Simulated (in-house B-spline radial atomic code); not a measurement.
Checks on a self-consistent run for Rf6+, [Xe] 4f14 5d10 5f12 6s2 6p5 9d1. Level of theory: Dirac-Hartree-Fock, average of configuration, Fermi nucleus of rms radius 5.95324 fm; calculated with a B-spline radial code for spherical atoms.

| orbital | q | ε (Eh) | <1/r> | <r²> | small-component weight |
| --- | --- | --- | --- | --- | --- |
| 1s1/2 | 2 | -5812.54885 | 155.765 | 0.000181324 | 0.17074 |
| 2s1/2 | 2 | -1151.14815 | 40.654 | 0.00261115 | 0.041339 |
| 2p1/2 | 2 | -1114.65809 | 40.754 | 0.00174109 | 0.041656 |
| 2p3/2 | 4 | -850.14970 | 26.2983 | 0.00289091 | 0.033144 |
| 3s1/2 | 2 | -307.82996 | 14.5192 | 0.0170279 | 0.014433 |
| 3p1/2 | 2 | -290.96985 | 14.4514 | 0.0150861 | 0.01443 |
| 3p3/2 | 4 | -227.59418 | 10.6198 | 0.0210513 | 0.011935 |
| 3d3/2 | 4 | -201.75161 | 10.5008 | 0.0155896 | 0.01179 |
| 3d5/2 | 6 | -190.05495 | 9.84048 | 0.0171368 | 0.011218 |
| 4s1/2 | 2 | -88.38245 | 6.20385 | 0.077158 | 0.00546 |
| 4p1/2 | 2 | -80.41425 | 6.10039 | 0.0757778 | 0.005367 |
| 4p3/2 | 4 | -62.72026 | 4.82456 | 0.100046 | 0.0044629 |
| 4d3/2 | 4 | -50.29239 | 4.64624 | 0.0966041 | 0.0042247 |
| 4d5/2 | 6 | -47.21471 | 4.41261 | 0.103888 | 0.0040109 |
| 5s1/2 | 2 | -24.32145 | 2.8046 | 0.312928 | 0.0019046 |
| 5p1/2 | 2 | -20.87070 | 2.69177 | 0.33161 | 0.0017974 |
| 5p3/2 | 4 | -16.16155 | 2.21309 | 0.434765 | 0.0014553 |
| 4f5/2 | 6 | -30.86054 | 4.17204 | 0.092147 | 0.00364 |
| 4f7/2 | 8 | -29.99697 | 4.08486 | 0.0954337 | 0.0035514 |
| 5d3/2 | 4 | -11.04144 | 2.0012 | 0.511472 | 0.0012319 |
| 5d5/2 | 6 | -10.33059 | 1.90735 | 0.551733 | 0.0011523 |
| 5f5/2 | 5.1429 | -4.47187 | 1.50557 | 0.864747 | 0.00075816 |
| 5f7/2 | 6.8571 | -4.34900 | 1.46895 | 0.904038 | 0.00072773 |
| 6s1/2 | 2 | -6.54403 | 1.23047 | 1.37687 | 0.00052889 |
| 6p1/2 | 1.6667 | -5.32974 | 1.13952 | 1.583 | 0.00046728 |
| 6p3/2 | 3.3333 | -4.34893 | 0.943815 | 2.12373 | 0.00035012 |
| 9d3/2 | 0.4 | -0.62625 | 0.169701 | 72.1943 | 2.6787e-05 |
| 9d5/2 | 0.6 | -0.61765 | 0.166964 | 74.3086 | 2.6083e-05 |

Electron-electron repulsion V_ee = 13219.4317 hartree.

(1) What total energy follows from the eigenvalues?

(2) Does the Dirac virial theorem hold?

(3) What diamagnetic shielding (Lamb formula) and susceptibility (Langevin formula) do the radii give?

Answers

(1) The eigenvalues count the repulsion twice, so E = Σqε - V_ee = -25461.781 - 13219.432 = -38681.213 hartree; the run printed -38681.213.

(2) For a point nucleus E = -2c²Σq·w, with w the small-component weight. Here Σq·w = 1.0277 and c = 137.0360, so the ratio E/(-2c²Σq·w) is 1.002158; the finite nucleus accounts for the departure from 1.

(3) σ = (α²/3)Σq<1/r> = 992.467/(3·137.036²) = 17617 ppm, and χ = -0.79199×10⁻⁶·Σq<r²> = -85.8×10⁻⁶ cm³/mol with Σq<r²> = 108.33 bohr². Both are non-relativistic formulas without the paramagnetism of open shells; for so heavy an element the full relativistic shielding is larger by tens of per cent and can be twice as large.

Timing: the calculation behind this took 2.2 s of wall time on one thread (processor not recorded).
